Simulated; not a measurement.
The numbers below are computed, except where a source is named.
Q: Spin polarisation of the 6p5 shell in the radium ion Ra3+. Start: [Hg] 6p(up 2.5, down 2.5); electrons of 6p are moved from spin down to spin up, other shells keep equal spins. Level of theory: scalar-relativistic Kohn-Sham, BLYP, spin-polarised, spherical densities, point nucleus (a radial shooting solver on a logarithmic mesh with Libxc functionals). Estimate the energy gained and the exchange splitting at a moment of 1 Bohr magnetons.

A: At moment 1 the spin-polarisation energy is -0.177 eV and the 6p exchange splitting 0.705 eV, that is 0.705 eV per Bohr magneton; E = -I m^2/4 would give I = 0.707 eV.

Time and hardware: two timed runs behind this took 0.32 s of wall time each, on one thread (processor not recorded).
